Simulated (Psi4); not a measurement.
rubidium atom (Rb), doublet (core potentials on Rb).

Here is a job for Psi4.
```
memory 2 GB

molecule {
0 2
Rb    0.00000000    0.00000000    0.00000000
}

set {
  basis def2-tzvp
  reference uks
}

energy('cam-b3lyp')
print_variables()
```

### Question
What does this run give for the number of basis functions, <S^2>, dipole moment, total energy?

### Answer

```yaml
number_of_basis_functions: 33
"<S^2>": 0.750
dipole_moment: 0.00 D
total_energy: -24.0599 Eh
```

These values belong to the state on which the SCF converged, which isn't shown to be the lowest.
